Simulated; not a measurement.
```yaml
crystal:
  periodic: [false, false, false]
  atoms:
    - {symbol: O, position_ang: [2.138845, 0.138469, 1.261099]}
    - {symbol: C, position_ang: [1.872516, -2.133532, -0.316552]}
    - {symbol: S, position_ang: [-1.189873, -2.633657, -2.328451]}
    - {symbol: Al, position_ang: [-1.534025, 1.877723, 0.320093]}
    - {symbol: H, position_ang: [3.667809, -3.737066, -0.331135]}
    - {symbol: H, position_ang: [-3.721558, 1.680065, 3.013145]}
    - {symbol: H, position_ang: [-1.099074, 4.658175, -1.718737]}
basis:
  gaussian: {orbitals: ANO-RCC-VTZP}
hamiltonian: {xc: {name: PBEsol}}
scf: {lower_state_search: off}
```

```sh
$ dft run in.yaml --threads 2 --pin off --events-out ev --progress --plain --max-ram 4352MiB
```

Shortened log:

```
Functional definition: PBEsol
1291 factors; their error is unknown
mean field evaluation 1: about -20472.7601 eV, gradient 1.1e2 eV
mean field evaluation 2: about -19740.0189 eV, gradient 2.3e2 eV
mean field evaluation 4: about -20300.3417 eV, gradient 2.1e2 eV
mean field evaluation 8: about -20527.2974 eV, gradient 1.5e1 eV
mean field evaluation 16: about -20530.2777 eV, gradient 1.7e-2 eV
mean field evaluation 32: about -20530.3446 eV, gradient 2.0e-1 eV
mean field -20530.34499417 eV, -754.4762625680 hartree, gradient 2.5e-6 eV, S^2 0.000000; 0 other end points of the search recorded, 0 dependent functions left out
reference -20530.34510148 eV, -754.4762665117 hartree; 23, 23 occupied and 147, 147 virtual orbitals, 1291 factors
Total energy: -20530.34510148 eV, -754.4762665117 hartree
Relativity: scalar
Checks for a lower state left out: stability, starts, cluster_reference, orbital_swaps, neighbouring_geometries, increment
```

(1) Something in this input is off. What?

## Answers

(1) The geometry is stretched to more than twice its size. Self-consistency was reached. The result belongs to that input, not to the molecule as meant.
